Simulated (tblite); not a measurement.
Compound: C₅H₂F₄O₂.
Atom-mapped SMILES: `[O:1]=[C:2]1[O:3][C@@H:4]([C:5]([F:6])([F:7])[F:8])[CH:9]=[C:10]1[F:11]` (hydrogens: H12 on C4; H13 on C9)

Computed with GFN2-xTB (tblite), gas phase: nudged elastic band of 9 images (0 to 8), spring 0.2 eV/Å², climbing image at the end, force threshold 0.05 eV/Å. The top image wasn't refined or checked by frequencies; at this threshold it can lie a kcal/mol or more above the true saddle point of the method.

The band describes a rotation about C4–C5 (sp3 carbon bound to oxygen, CF3 carbon), followed by the dihedral O3–C4–C5–F6, from the optimised start (177°) to a second optimised geometry at -63°.

Q: Give the energy profile along the converged band.

A: 
```
image  dihedral (°)  E (kcal/mol)  C4–C5 (Å)  O3···F6 (Å)  largest true force (eV/Å)
    0           177          0.00      1.545         3.58                       0.01
    1          -168          0.38      1.547         3.57                       0.06
    2          -153          1.19      1.552         3.53                       0.06
    3          -137          1.96      1.557         3.47                       0.05
    4          -122          2.28      1.561         3.38                       0.04
    5          -107          1.96      1.559         3.26                       0.05
    6           -92          1.16      1.554         3.13                       0.06
    7           -78          0.35      1.548         2.98                       0.05
    8           -63          0.00      1.545         2.84                       0.01
```

Barriers of this band. The top is image 4 at -122°: 2.3 kcal/mol in either direction, as the ends lie within 0.002 eV of each other. The central bond is 0.016 Å longer at the top than at the start.

Q: What rate follows at 298 K for crossing this barrier forward?

A: Taking the electronic barrier for the free energy of activation (no zero-point or entropy terms, transmission 1), rate = (kT/h)·exp(−ΔE/kT) ≈ 1 × 10^11 s⁻¹, whose inverse is 8 × 10^-12 s. An error of 1 kcal/mol in the barrier changes this by a factor of 5, and the method and the loose band can each miss by that much or more. The barrier is only 3.8 kT, where transition-state theory is rough.

Q: How long is the path, and how are the images spaced?

A: Cartesian distances between aligned neighbours (all atoms, Å): 0.52, 0.52, 0.51, 0.51, 0.51, 0.51, 0.51, 0.50; the sum is 4.11 Å, and the top lies 50 % of the way along.

The cost below is that of the whole band run. The run took 2.0 s on Arm Neoverse V2, one thread, no GPU, shared host, and the process peaked at 0.18 GiB of memory.
